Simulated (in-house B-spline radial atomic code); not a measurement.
**Md⁶⁺: [Xe] 4f14 5d9 5f9 6s2 6p6 7p1 (an excited or competing configuration)**

All numbers are computed (Dirac-Hartree-Fock, average of configuration; Fermi nucleus of rms radius 5.89206 fm) with an all-electron radial atomic-structure program (B-spline basis), not measured.

Effective charges: Z_r = [3n² - l(l+1)]/(2<r>) from the radius, Z_e = n√(-2ε) from the energy, and Slater's rules. Values are occupation-weighted means over j. An effective charge above Z reflects the relativistic contraction of the inner shells.

```csv
shell,electrons,ε (eV),<r> (bohr),Z_r,Z_e,Slater
1s,2,-146780,0.01181,127.00,103.87,100.70
2s,2,-28735,0.04864,123.36,91.91,96.85
2p,6,-23675,0.0465,107.53,83.43,96.85
3s,2,-7637.8,0.1272,106.09,71.08,89.75
3p,6,-6223.6,0.1326,94.30,64.16,89.75
3d,10,-4896.5,0.1232,85.22,56.91,79.85
4s,2,-2175.6,0.2743,87.48,50.58,73.25
4p,6,-1701.9,0.2965,77.57,44.74,73.25
4d,10,-1203.8,0.3096,67.83,37.62,61.85
4f,14,-742.54,0.2992,60.15,29.55,50.45
5s,2,-599.8,0.5578,67.23,33.20,43.35
5p,6,-441.32,0.6244,58.46,28.48,43.35
5d,9,-266.28,0.7198,47.93,22.12,30.20
6s,2,-165.32,1.164,46.38,20.92,16.45
6p,6,-117.84,1.364,38.86,17.66,16.45
5f,9,-111.31,0.9142,34.46,14.30,21.20
7p,1,-50.333,2.836,25.57,13.46,8.20
```

The least bound orbital is 7p3/2 at -48.7 eV, and it is also the most diffuse (<r> = 2.927 bohr). The part-filled 5d shell lies below the filled 6p shell in orbital energy.

Spin-orbit splittings of the orbital energies (j = l + 1/2 above j = l - 1/2 when positive): 2p 6164 eV, 3p 1467 eV, 3d 277.8 eV, 4p 404.8 eV, 4d 71.85 eV, 4f 19.82 eV, 5p 106.3 eV, 5d 16.33 eV, 6p 23.2 eV, 5f 2.77 eV, 7p 4.896 eV.

For the 1s electron the small component carries 15.9 % of the norm, the zero-frequency Breit interaction raises the level by 713.2 eV, self-energy by 518.4 eV, and vacuum polarisation lowers it by 149.9 eV.

Timing: the run behind this took 1.8 s of wall time on one thread (processor not recorded).
